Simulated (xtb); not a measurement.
The xtb input:
```
$ xtb mol.xyz --gfn 1 --chrg 3 --uhf 1 --json

# file mol.xyz
14

C      1.24838121     0.56633122     0.05490556
C      0.95109126    -0.88057717     0.44967831
O     -0.15829135    -1.41723176    -0.19263771
C     -1.10562953    -0.50305209    -0.63774859
C     -1.09384294     0.81729805     0.13316473
O      0.15829135     1.41723176     0.19263771
H      2.07764636     0.99644659     0.62759449
H      1.55719393     0.55712742    -1.01008607
H      1.79779810    -1.55014425     0.26147632
H      0.76493273    -0.88889739     1.54280820
H     -0.89358449    -0.26296187    -1.69937506
H     -2.08246681    -0.99858341    -0.60791300
H     -1.79297765     1.55228106    -0.28115781
H     -1.42854218     0.59473184     1.16665293
```

Task: What does this run give for the Mulliken partial charges in atom order, total energy?

Result: 
```json
{
  "partial_charges_in_atom_order": "C1 0.22, C2 0.22, O3 -0.17, C4 0.22, C5 0.22, O6 -0.17, H7 0.30, H8 0.32, H9 0.30, H10 0.32, H11 0.32, H12 0.30, H13 0.30, H14 0.32",
  "total_energy": "-19.855173 Ha"
}
```
